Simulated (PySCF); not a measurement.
Isomers of CH4OSi2. Gas-phase values, no solvent. One relaxed conformer stands for each flexible species; it need not be the lowest. Strings in code marks are SMILES.

The LUMO from two functionals at the same geometries (B3LYP-D3(BJ)/def2-TZVP), both in PySCF: PBE-D3(BJ)/def2-TZVP and TPSSh-D3(BJ)/def2-TZVP. 

| species | TPSSh-D3(BJ)/def2-TZVP (eV) |
|---|---|
| `[SiH2]=[SiH]C=O` (O–C–Si–Si torsion 21°) | -3.15 |
| `[SiH2]=[Si]1CO1` | -2.91 |
| `O=[SiH]C=[SiH2]` (O–Si–C–Si torsion 0°) | -2.97 |
| `O=[Si]1[SiH2]C1` | -2.77 |
| `[SiH]([SiH3])=C=O` | -2.41 |
| `C=[SiH][SiH]=O` (C–Si–Si–O torsion 180°) | -3.39 |

What does PBE-D3(BJ)/def2-TZVP give for each?


- `[SiH2]=[SiH]C=O` (O–C–Si–Si torsion 21°): -3.56
- `[SiH2]=[Si]1CO1`: -3.22
- `O=[SiH]C=[SiH2]` (O–Si–C–Si torsion 0°): -3.40
- `O=[Si]1[SiH2]C1`: -3.17
- `[SiH]([SiH3])=C=O`: -2.90
- `C=[SiH][SiH]=O` (C–Si–Si–O torsion 180°): -3.78
Over these rows, drawn at random from the members with no instability flagged (it was tested for open shells, ions and some series alone), PBE minus TPSSh-D3(BJ): mean -0.41 eV, from -0.49 eV to -0.31 eV.
